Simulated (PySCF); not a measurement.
C3H11OSi3: g tensor and hyperfine couplings

Species: C₃H₁₁OSi₃ (doublet state).
Atom-mapped SMILES: `[SiH3:1][O:2][SiH:3][CH2:4][SiH:5]1[CH2:6][CH2:7]1` (hydrogens: H8, H9, H10 on Si1; H11 on Si3; H12, H13 on C4; H14 on Si5; H15, H16 on C6; H17, H18 on C7)

Structure used (GFN2-xTB), in Å, numbered top down from 1:
```xyz
18
C3H11OSi3 angstrom
Si     2.5768   -0.7188    0.1925
O      1.8050    0.1942   -0.8927
Si     0.8941    1.3212   -1.6319
C     -0.5503    1.8579   -0.5144
Si    -1.8255    0.5062   -0.1385
C     -1.7094   -1.1761   -0.9724
C     -1.3049   -1.1783    0.5135
H      2.1604   -0.2958    1.5312
H      2.1892   -2.0989   -0.0907
H      4.0024   -0.4836   -0.0242
H      1.8308    2.4048   -1.9444
H     -0.1450    2.2398    0.4249
H     -1.0594    2.6934   -0.9921
H     -3.1461    0.9851    0.2623
H     -0.9082   -1.3764   -1.6704
H     -2.5977   -1.7408   -1.2165
H     -0.2647   -1.3926    0.7146
H     -1.9560   -1.7353    1.1725
```

The hyperfine couplings belong to this conformer and change with its torsions.

Theory: UKS B3LYP, pcH-1 on C H O Si, non-relativistic, mean-field spin-orbit, GIAO (PySCF 2.14.0). The structure is a single GFN2-xTB conformer in the gas phase; no vibrational or solvent corrections. Couplings are sensitive to structure, and on GFN2-xTB geometries they can be far from those on DFT ones, by a factor of two or more for some ions and for spin on atoms past the first row. The SCF solution wasn't tested for stability.

* g1, g2, g3: 2.00134, 2.00219, 2.00348
* g_iso: 2.00234
* Form of g: rhombic: the two nearest values differ by 40 % of g3 − g1
* ⟨S²⟩: 0.7511 (exact 0.7500)
* α and β electrons: 40, 39

Hyperfine couplings atom by atom, in MHz; T1 to T3 are the principal values of the dipolar part:

```
atom  isotope   a_iso  of which spin–orbit      T1    T2    T3  Mulliken spin population
 Si1     29Si    -8.1                  0.0    -3.2   1.5   1.7                      0.00
  O2      17O   -40.9                 -0.1   -23.1  10.9  12.2                      0.04
 Si3     29Si  -645.5                  1.0  -152.8  75.6  77.2                      0.86
  C4      13C    54.2                  0.0    -6.2  -5.5  11.8                      0.03
 Si5     29Si    -5.0                  0.0    -1.5   0.5   1.0                     -0.01
  C6      13C     1.8                  0.0    -0.7  -0.4   1.1                      0.00
  C7      13C     0.3                  0.0    -0.3  -0.2   0.6                      0.00
  H8       1H     5.5                  0.0    -1.3  -0.9   2.2                      0.00
  H9       1H     1.4                  0.0    -1.3  -1.1   2.3                      0.00
 H10       1H     0.8                  0.0    -1.2  -1.1   2.2                      0.00
 H11       1H   130.1                  0.0    -7.9   0.0   7.9                      0.06
 H12       1H    44.6                  0.0    -4.7   0.2   4.6                      0.02
 H13       1H    -4.2                  0.0    -4.8  -2.2   7.0                      0.00
 H14       1H    -1.4                  0.0    -0.9  -0.7   1.6                      0.00
 H15       1H     1.4                  0.0    -3.0  -2.2   5.3                      0.00
 H16       1H     0.3                  0.0    -0.9  -0.8   1.7                      0.00
 H17       1H     0.1                  0.0    -1.1  -1.1   2.2                      0.00
 H18       1H     0.6                  0.0    -0.6  -0.5   1.1                      0.00
```

The largest Mulliken spin population is on Si3 (+0.86). The angles at Si3 add up to 328.9°, so it is pyramidal.

Axes: g3 points within 14° of the O2–Si3 bond.

Under fast tumbling the dipolar parts average out, and these isotropic splittings remain: 1 × 1H (H11, I = 1/2, 2 lines) with 4.64 mT, 2 × 1H (H12/H13, I = 1/2, 3 lines) with 0.72 mT, 3 × 1H (H8/H9/H10, I = 1/2, 4 lines) with 0.09 mT and 1 × 1H (H14, I = 1/2, 2 lines) with 0.05 mT.

Nuclei that the bonding pattern makes equivalent are averaged, as if the motion that swaps them (rotation, inversion, ring flip) were fast. The 1H value of +20.2 MHz is a mean of couplings from -4.2 to 44.6 MHz in this one geometry, not an average over conformers.

The 17O coupling of O2 (-40.9 MHz) shows only in satellite lines or after enrichment, since that isotope makes up about 0.038 % of natural oxygen.

The 13C coupling of C4 (54.2 MHz) shows only in satellite lines or after enrichment, since that isotope makes up about 1.07 % of natural carbon.

Run time: the PySCF run behind this (18 atoms in its input) took 4.1 min of wall time on one thread of Intel Xeon at 2.5 GHz, with a peak memory of 1.1 GiB. The host was shared with other jobs.
